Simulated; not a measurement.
Coupled-cluster diagnostics for [Se3]2- (Se3²⁻).

Geometry of the singlet (r2SCAN-D4/def2-TZVPD):

```xyz
3

Se   -1.8108    0.2131   -0.9435
Se   -0.2319   -0.3234    0.7714
Se    2.0427    0.1104    0.1721
```

Correlated methods freeze 27 core orbitals; core or outer-core shells of Se are correlated, in sets that lack core-valence functions. A multiply charged anion in the gas phase is held together partly by the finite basis.

Q: Estimate the CCSD(T) correlation energy, the shares of MP2 and (T), T1 and the reference's ⟨S²⟩ for: charge -2, singlet, own geometry in def2-TZVPPD; and the rough time on 4 threads of Arm Neoverse V1 on a shared host.

A: 
```json
{"state": "charge -2, singlet, own geometry", "basis": "def2-TZVPPD", "correlation (eV)": "-23.512", "MP2 share (%)": "95.3", "(T) share (%)": "4.4", "T1": "0.013", "⟨S²⟩ (pure)": "0.00 (0.00)", "wall time": "25 s", "remarks": "HOMO above zero"}
```
Customary marks for T1 are 0.02 (closed shells), 0.045 (open shells) and about 0.05 (3d metals). T1 stays under 0.02 throughout.
